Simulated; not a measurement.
`[SiH3][CH2][AlH][Cl]` + `[SiH3]S` → `[SiH3][CH2][AlH][S][SiH3]` + HCl  (ligand exchange at the Al–Cl bond)

Gas-phase electronic energies from the program, PBE0-D4/def2-TZVP geometries. CCSD(T)/CBS adds triple-zeta CCSD(T) − MP2 to the extrapolated MP2 energy (def2 sets, frozen cores). This one scheme is used for every species. Functionals use def2-TZVPP. Each species was taken in one conformer, which may not be the lowest.

```json
{"species": "`[SiH3][CH2][AlH][Cl]`", "LC-ωPBE energy (Eh)": "-1033.63303"}
{"species": "`[SiH3]S`", "LC-ωPBE energy (Eh)": "-689.92638"}
{"species": "`[SiH3][CH2][AlH][S][SiH3]`", "LC-ωPBE energy (Eh)": "-1262.84445"}
{"species": "HCl", "LC-ωPBE energy (Eh)": "-460.69673"}
```

Task: Work out ΔE.

Result: ΔE = (-1262.84445) + (-460.69673) − (-1033.63303) − (-689.92638) = 0.01823 Eh = +0.50 eV. CCSD(T)/CBS gives +0.42 eV.

Task: What do rigid-rotor, harmonic-oscillator terms from PBE0-D4/def2-TZVP frequencies (298.15 K, 1 bar) make of the CCSD(T)/CBS value? (An estimate is asked.)

Result: The calculation gave: ΔZPE = -0.02 eV, ΔH = +0.43 eV, ΔS = -28 J/(mol·K), ΔG = +0.52 eV. Modes under 50 cm⁻¹ make the entropy rough.

Largest T1 diagnostic among the species: 0.011.

In def2-TZVPP, CCSD(T) changes the Hartree–Fock value by −0.23 eV (the triples alone add −0.04 eV) and MP2 changes it by −0.24 eV. At CCSD(T), def2-SVP lies +0.06 eV from the extrapolated value and def2-TZVPP +0.00 eV. The D4 term adds −0.14 eV with B3LYP and −0.08 eV with PBE0; it sums over pairs of atoms, weighted by their polarisabilities, and B3LYP, whose exchange is more repulsive, gets the larger term.

B3LYP here is the variant with VWN-RPA as its local correlation; programs differ in this.

Wall times of runs on species here (2 to 14 atoms): CCSD(T)/def2-SVP single point (4 runs), 0.1 to 10 s each; LC-wPBE/def2-TZVPP single point (2 runs), 6 to 7 s each; PBE0-D4/def2-TZVP relaxation (4 runs), 0.65 s to 1.9 min each; CCSD(T)/def2-TZVPP single point (4 runs), 0.25 s to 20 min each. They ran on 2 to 4 threads of Arm Neoverse V1 or Intel Xeon Platinum 8259CL (where recorded). Some hosts were shared with other jobs. The program was a development build.
